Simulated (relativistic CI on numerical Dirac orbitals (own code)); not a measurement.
**U5+: 4f photoemission**

Computed with this model: Dirac-Coulomb-Breit CI, separate exchange-only KLI orbitals for each configuration, model QED (radiative potential, 1s self-energy scaled to tabulated hydrogen-like ionisation energies), valence Slater integrals scaled by 0.8, multiplet model of photoemission in the sudden approximation; configurations [Rn] 5f → [Xe] 4f13 5d10 5f 6s2 6p6; 80 K; Lorentzian 0.35 eV and Gaussian 0.6 eV FWHM. Energies are those of the free ion, without screening or charge transfer. The energies are binding energies and can lie tens of eV above those of solids. S is read from ⟨S²⟩ = S(S + 1).

Computed curve for free ion, scaled to 100 at the maximum (points under 2 are left out and the grid is thinned):

(Energy (eV), Intensity): (444.3, 2.1), (444.5, 2.6), (444.6, 3.0), (444.8, 4.2), (445.0, 6.4), (445.2, 10.5), (445.3, 13.2), (445.5, 18.8), (445.7, 25.0), (445.8, 29.5), (446.0, 45.3), (446.2, 67.9), (446.4, 83.6), (446.5, 85.7), (446.7, 84.7), (446.9, 89.3), (447.0, 94.4), (447.2, 100.0), (447.4, 86.8), (447.6, 58.6), (447.7, 44.7), (447.9, 24.9), (448.1, 15.3), (448.2, 12.5), (448.4, 8.8), (448.6, 6.2), (448.8, 4.3), (448.9, 3.7), (449.1, 2.8), (449.3, 2.2), (449.4, 2.0), (455.4, 2.4), (455.6, 3.1), (455.7, 3.6), (455.9, 5.4), (456.1, 9.1), (456.3, 16.3), (456.4, 21.7), (456.6, 35.5), (456.8, 49.2), (456.9, 53.4), (457.1, 53.9), (457.3, 51.0), (457.5, 57.1), (457.6, 64.1), (457.8, 76.8), (458.0, 74.9), (458.1, 67.1), (458.3, 44.8), (458.5, 24.9), (458.7, 13.4), (458.8, 10.1), (459.0, 6.5), (459.2, 4.5), (459.3, 3.8), (459.5, 2.8), (459.7, 2.1), (469.3, 2.7), (469.4, 2.7), (469.6, 2.2)

The ground state has S = 0.50, and the centroid lies at 451.49 eV.
